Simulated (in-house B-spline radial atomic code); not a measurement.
Configurations of No²⁺, with energies counted from [Rn] 5f14. Method: Dirac-Hartree-Fock, average of configuration, Fermi nucleus of rms radius 5.89892 fm. Calculated with a B-spline radial code for spherical atoms. Energies include first-order Breit, QED and recoil terms.

Occupations are held fixed; configurations that lie above the ionisation limit could autoionise.

```csv
configuration,E - E(ref) (eV),highest orbital,its <r> (bohr)
[Rn] 5f13 7p1,10.325,7p3/2,4.278
[Rn] 5f13 7d1,16.053,7d5/2,6.2
[Rn] 5f13 10d1,22.184,10d5/2,22.2
[Xe] 4f14 5d10 5f14 6s2 6p5 6f1,40.248,6f7/2,6.074
[Xe] 4f14 5d10 5f14 6s2 6p5 10d1,45.207,10d5/2,22.3
[Xe] 4f14 5d10 5f14 6s2 6p5 9g1,46.346,9g7/2,37.12
[Xe] 4f14 5d9 5f14 6s2 6p6 8p1,169.42,8p3/2,7.842
[Xe] 4f14 5d9 5f14 6s2 6p6 9p1,172.31,9p3/2,12.4
[Xe] 4f14 5d9 5f14 6s2 6p6 7f1,172.4,7f7/2,10.57
[Xe] 4f14 5d9 5f14 6s2 6p6 6g1,173.88,6g7/2,14.64
[Xe] 4f14 5d9 5f14 6s2 6p6 7g1,174.78,7g7/2,21.14
[Xe] 4f13 5d10 5f14 6s2 6p6 9p1,648.94,9p3/2,12.39
[Xe] 4f13 5d10 5f14 6s2 6p6 10s1,649.91,10s1/2,15.34
```

(1) Order these further configurations by energy, lowest first.
A. [Xe] 4f13 5d10 5f14 6s2 6p6 10g1
B. [Xe] 4f13 5d10 5f14 6s2 6p6 8s1
C. [Xe] 4f13 5d10 5f14 6s2 6p6 8g1
D. [Xe] 4f14 5d9 5f14 6s2 6p6 9f1
E. [Xe] 4f14 5d10 5f14 6s2 6p5 8d1

(2) How far above the reference does [Xe] 4f13 5d10 5f14 6s2 6p6 6d1 lie?

(3) How far above the reference does [Rn] 5f13 10g1 lie?

(4) How far above the reference does [Xe] 4f14 5d9 5f14 6s2 6p6 6f1 lie?

(5) One of these lies 27.75 eV from the reference. Which?
A. [Xe] 4f14 5d10 5f14 6s2 6p5 7g1
B. [Rn] 5f13 10p1
C. [Xe] 4f14 5d9 5f14 6s2 6p6 10p1
D. [Xe] 4f14 5d10 5f14 6s2 6p5 7s1

Answers

(1) E (42.492 eV), D (174.79 eV), B (643.94 eV), C (652 eV), A (652.69 eV).

(2) 635.86 eV; its least bound orbital is 6d5/2 with <r> = 2.563 bohr.

(3) 23.622 eV; its least bound orbital is 10g7/2 with <r> = 46.62 bohr.

(4) 169.65 eV; its least bound orbital is 6f7/2 with <r> = 6.046 bohr.

(5) D.

Time and hardware: 28 timed runs behind this took 1.8 to 7.2 s of wall time each (median 2 s), on one thread (processor not recorded).
